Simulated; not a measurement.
Pa28+, 63 electrons, occupied as [Kr] 4d10 4f14 5s2 5p1 (the NIST ground configuration). Method: scalar-relativistic Kohn-Sham, LB94 model potential, spin-polarised, spherical densities, finite nucleus; open shells are filled with parallel spins first (spin-orbit coupling, left out, can overturn this in heavy ions); Fermi nuclear charge, rms radius 5.6995 fm; computed with a radial shooting solver on a logarithmic mesh with Libxc functionals.

Radial electron density D(r) = 4 pi r^2 rho(r):

```
   r/bohr * D(r) (the largest magnitude, 177, reaches the edge; | marks zero)
 0.001787 |            *
 0.002327 |                 *
  0.00303 |                      *
 0.003914 |                            *
 0.005097 |                                  *
 0.006637 |                                      *
 0.008642 |                                        *
  0.01116 |                                      *
  0.01454 |                                    *
  0.01893 |                                   *
  0.02465 |                                       *
  0.03184 |                                                *
  0.04146 |                                                      *
  0.05398 |                                                  *
  0.07029 |                                           *
   0.0908 |                                             *
   0.1182 |                                                   *
    0.154 |                                            *
   0.1989 |                                *
    0.259 |                                 *
   0.3372 |                                  *
   0.4391 |                    *
   0.5672 |        *
   0.7385 |  *
   0.9616 |*
    1.252 *
    1.617 *
```

D(r) has 4 maxima, at r = 0.00878, 0.0428, 0.121, 0.299 bohr, and minima at 0.0176, 0.0761, 0.217 bohr, inside which lie 1.85, 10.84, 30.49 electrons.

Timing: the calculation behind this took 0.27 s on one thread (processor not recorded).
